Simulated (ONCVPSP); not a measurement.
Cutoff test, Nd (Z = 60), ONCV

Nd (Z = 60), optimised norm-conserving Vanderbilt (ONCV), made with ONCVPSP 4.0.1 (PBE, fully relativistic). Core [Kr] 4d10 5s2, reference 4f3 5p6 5d1 6s2. Waves: 6s: rc 3.85 bohr, ncon 5, nbas 9, qcut 1.7 1/bohr, 2 projectors, debl 0.8 Ha; 5p: rc 1.65 bohr, ncon 4, nbas 7, qcut 4 1/bohr, 2 projectors, debl 2.8 Ha; 5d: rc 3.25 bohr, ncon 4, nbas 9, qcut 5.5 1/bohr, 2 projectors, debl 1.1 Ha; 4f: rc 1.35 bohr, ncon 4, nbas 9, qcut 13.6 1/bohr, 2 projectors, debl 3.1 Ha. Local part: polynomial inside 1.05 bohr (lpopt 5, dvloc0 0 Ha). Core correction: Teter function, fcfact 4.25, rcfact 1.6.

Open shells are filled in proportion to 2j + 1.

For each optimised wave give the share of its norm inside rc, the residual kinetic energy above qcut (Ha) and the cutoffs (Ha) for errors of 10, 1, 0.1 and 0.01 mHa per electron.

```tsv
wave	norm inside rc	residual KE	10 mHa	1 mHa	0.1 mHa	0.01 mHa
6s	0.449	1.4e-03	0.8	1.7	8.7	13.9
s projector 2	0.172	3.7e-02	1.7	4.1	10.6	14.8
5p j=3/2	0.501	1.8e-02	10.3	44.8	54.3	72.1
p projector 2 j=3/2	0.083	1.9e-02	10.1	25.6	60.7	78.4
5p j=1/2	0.563	1.7e-02	10.8	45.8	55.4	74.7
p projector 2 j=1/2	0.082	1.6e-02	10.2	25.6	48.9	73.2
5d j=5/2	0.677	8.7e-10	5.0	7.0	8.8	10.4
d projector 2 j=5/2	0.230	6.5e-10	5.7	7.7	9.5	11.0
5d j=3/2	0.699	9.9e-10	5.1	7.2	9.0	10.6
d projector 2 j=3/2	0.233	1.1e-09	5.9	7.9	9.7	11.2
4f j=7/2	0.795	1.6e-06	63.5	73.1	80.5	86.7
f projector 2 j=7/2	0.092	5.9e-06	63.8	75.0	83.5	90.5
4f j=5/2	0.802	1.4e-06	63.7	73.2	80.6	86.7
f projector 2 j=5/2	0.093	6.2e-06	64.0	75.1	83.6	90.6
```

The occupied waves need 73 Ha and 81 Ha for 1 and 0.1 mHa. Note: ghosts flagged at negative energy: s at -314.9 eV, s at -33.5 eV; GHOST(+) flagged for p3/2 at 78.8 eV, p1/2 at 102.6 eV. A true bound ghost makes a file unfit for plane-wave use. 3 of 4 tests not solved or not reliable.

Timing: the ONCVPSP run behind this took 12 s of wall time on one thread (processor not recorded).
